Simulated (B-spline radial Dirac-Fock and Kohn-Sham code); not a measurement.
The computed values come from a radial finite-basis atomic code: Dirac-Hartree-Slater photoionisation with all multipoles and Dirac-Fock thresholds. Kinetic energies are from the vacuum level. Open shells are spread statistically over j, without multiplet splitting. Without correlation, outer binding energies are uncertain by a few eV, most for open f shells.

**Question.** A free atom or ion in its tabulated ground configuration is ionised with 7010 eV photons and gives these photoelectron lines. Identify it and assign the lines.

| kinetic energy (eV) | relative cross section |
| --- | --- |
| 3892.2 | 40.6 |
| 4152.7 | 54.4 |
| 4486.8 | 100.0 |
| 4917.5 | 65.6 |
| 4988.5 | 87.6 |
| 6286.6 | 11.0 |
| 6396.3 | 12.8 |
| 6474.9 | 22.6 |
| 6655.1 | 12.4 |
| 6669.6 | 16.4 |
| 6858.9 | 2.2 |
| 6895.7 | 2.2 |
| 6899.3 | 1.4 |
| 6902.0 | 1.7 |
| 6908.5 | 3.7 |
| 6955.4 | 0.51 |
| 6956.7 | 0.67 |

**Answer.** Os⁴⁺, [Xe] 4f14 5d4. Binding energies are hν less the kinetic energy: 3s 3117.8 eV, 3p1/2 2857.3 eV, 3p3/2 2523.2 eV, 3d3/2 2092.5 eV, 3d5/2 2021.5 eV, 4s 723.4 eV, 4p1/2 613.7 eV, 4p3/2 535.1 eV, 4d3/2 354.9 eV, 4d5/2 340.4 eV, 5s 151.1 eV, 5p1/2 114.3 eV, 4f5/2 110.7 eV, 4f7/2 108.0 eV, 5p3/2 101.5 eV, 5d3/2 54.62 eV, 5d5/2 53.32 eV.

**Question.** A free atom or ion in its tabulated ground configuration is ionised with 581 eV photons and gives these photoelectron lines. Identify it and assign the lines.

| kinetic energy (eV) | relative cross section |
| --- | --- |
| 184.5 | 73.7 |
| 194.4 | 100.0 |
| 239.5 | 1.4 |
| 304.1 | 1.0 |
| 354.0 | 4.7 |
| 451.7 | 3.5 |
| 459.2 | 5.8 |
| 525.6 | 0.23 |
| 534.4 | 0.88 |
| 552.5 | 0.79 |
| 553.1 | 1.0 |

**Answer.** Pa³⁺, [Rn] 5f2. Binding energies are hν less the kinetic energy: 4f5/2 396.5 eV, 4f7/2 386.6 eV, 5s 341.5 eV, 5p1/2 276.9 eV, 5p3/2 227.0 eV, 5d3/2 129.3 eV, 5d5/2 121.8 eV, 6p1/2 55.44 eV, 6p3/2 46.58 eV, 5f5/2 28.54 eV, 5f7/2 27.92 eV.

Time and hardware: of two timed runs behind this, the shorter took 5.7 s of wall time and the longer 17 s, on one thread of Arm Neoverse V1 or Intel Xeon Platinum 8488C (Sapphire Rapids). The hosts were shared with other jobs.
